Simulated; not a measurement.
Values are calculated unless marked as measured or tabulated.
All-electron atom: Ts I in [Rn] 5f14 6d10 7s2 7p5 (a chosen configuration; the ground configuration is not known).

Code: a radial shooting solver on a logarithmic mesh with Libxc functionals. Model: Dirac Kohn-Sham, AM05, spin-unpolarised, spherical densities, finite nucleus; open shells fill j = l - 1/2 first; Fermi nuclear charge, rms radius 6.13 fm (estimated from 0.836 A^(1/3) + 0.57 fm).

Energy parts (Ry):
total: -107004.9259
kinetic: 161439.3609
electron-nucleus: -304387.7687
Hartree: 37436.7179
exchange-correlation: -1493.2360

Orbitals (lengths in bohr, moments of r in powers of bohr; r(max) is where P^2 peaks):
\begin{tabular}{lrrrr}
orbital & occ. & eigenvalue (Ry) & <r^4> & r(max) \\ \hline
1s1/2 & 2 & -15879.76 & 4.674e-08 & 0.004640 \\
2s1/2 & 2 & -3300.914 & 5.397e-06 & 0.03166 \\
2p1/2 & 2 & -3234.609 & 2.689e-06 & 0.01978 \\
2p3/2 & 4 & -2204.995 & 9.597e-06 & 0.03281 \\
3s1/2 & 2 & -894.3964 & 0.0001975 & 0.09203 \\
3p1/2 & 2 & -858.2798 & 0.0001554 & 0.08297 \\
3p3/2 & 4 & -607.3623 & 0.0003870 & 0.1080 \\
3d3/2 & 4 & -547.0847 & 0.0002302 & 0.08127 \\
3d5/2 & 6 & -506.8386 & 0.0002868 & 0.08721 \\
4s1/2 & 2 & -261.8384 & 0.003692 & 0.2043 \\
4p1/2 & 2 & -243.2979 & 0.003481 & 0.1979 \\
4p3/2 & 4 & -170.7140 & 0.007570 & 0.2434 \\
4d3/2 & 4 & -141.0927 & 0.007039 & 0.2293 \\
4d5/2 & 6 & -129.9978 & 0.008405 & 0.2406 \\
4f5/2 & 6 & -91.24468 & 0.006621 & 0.1951 \\
4f7/2 & 8 & -87.93156 & 0.007186 & 0.1999 \\
5s1/2 & 2 & -71.57489 & 0.05157 & 0.4046 \\
5p1/2 & 2 & -62.94647 & 0.05483 & 0.4059 \\
5p3/2 & 4 & -41.40098 & 0.1169 & 0.4897 \\
5d3/2 & 4 & -28.64267 & 0.1477 & 0.5023 \\
5d5/2 & 6 & -25.70286 & 0.1772 & 0.5248 \\
5f5/2 & 6 & -10.42089 & 0.3151 & 0.5517 \\
5f7/2 & 8 & -9.74756 & 0.3461 & 0.5634 \\
6s1/2 & 2 & -14.88791 & 0.7938 & 0.7867 \\
6p1/2 & 2 & -11.53653 & 0.9914 & 0.8165 \\
6p3/2 & 4 & -6.49695 & 2.426 & 1.003 \\
6d3/2 & 4 & -2.46553 & 5.864 & 1.149 \\
6d5/2 & 6 & -2.00478 & 7.755 & 1.214 \\
7s1/2 & 2 & -1.72876 & 23.56 & 1.687 \\
7p1/2 & 2 & -0.89369 & 48.62 & 1.894 \\
7p3/2 & 3 & -0.33247 & 226.9 & 2.585 \\
\end{tabular}

The highest occupied level is 7p3/2 at -4.523 eV. Summed over all electrons, <r^2> = 97.41 bohr^2, which gives a Langevin (diamagnetic) susceptibility term of -77.2 x 10^-6 cm^3/mol.

Time and hardware: the run behind this needed 0.3 s (wall time) on one thread of Arm Neoverse N1. The host was shared with other jobs, which can slow a run.
